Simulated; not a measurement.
Task: The mean radii <r> (bohr) of the occupied orbitals of an atom or ion are listed with their occupations. Calculated with a radial shooting solver on a logarithmic mesh with Libxc functionals: Dirac Kohn-Sham, LB94 model potential, spin-unpolarised, spherical densities, finite nucleus; Fermi nuclear charge, rms radius of each element as measured or else 0.836 A^(1/3) + 0.57 fm.

| orbital | occ. | <r> |
|---|---|---|
| 1s1/2 | 2 | 0.01343 |
| 2s1/2 | 2 | 0.05552 |
| 2p1/2 | 2 | 0.04483 |
| 2p3/2 | 4 | 0.05520 |
| 3s1/2 | 2 | 0.1445 |
| 3p1/2 | 2 | 0.1355 |
| 3p3/2 | 4 | 0.1541 |
| 3d3/2 | 4 | 0.1327 |
| 3d5/2 | 6 | 0.1382 |
| 4s1/2 | 2 | 0.3134 |
| 4p1/2 | 2 | 0.3110 |
| 4p3/2 | 4 | 0.3472 |
| 4d3/2 | 4 | 0.3424 |
| 4d5/2 | 6 | 0.3530 |
| 4f5/2 | 6 | 0.3376 |
| 4f7/2 | 8 | 0.3427 |
| 5s1/2 | 2 | 0.6219 |
| 5p1/2 | 2 | 0.6375 |
| 5p3/2 | 4 | 0.6975 |
| 5d3/2 | 1 | 0.7359 |

Name the element and its charge. Open shells, if any, fill j = l - 1/2 first.

Result: Z = 93, neptunium, charge +24: Np24+ in [Xe] 4f14 5d1. The 1s radius gives Z: for a bare nucleus <r> = (2 gamma + 1)/(2Z) with gamma = sqrt(1 - (Z/c)^2), 0.01327 bohr for Z = 93, and screening makes it slightly larger (0.01343 here). The occupations add up to 69, and the charge is Z minus that.

Timing: the run behind this took 0.33 s of wall time on one thread (processor not recorded).
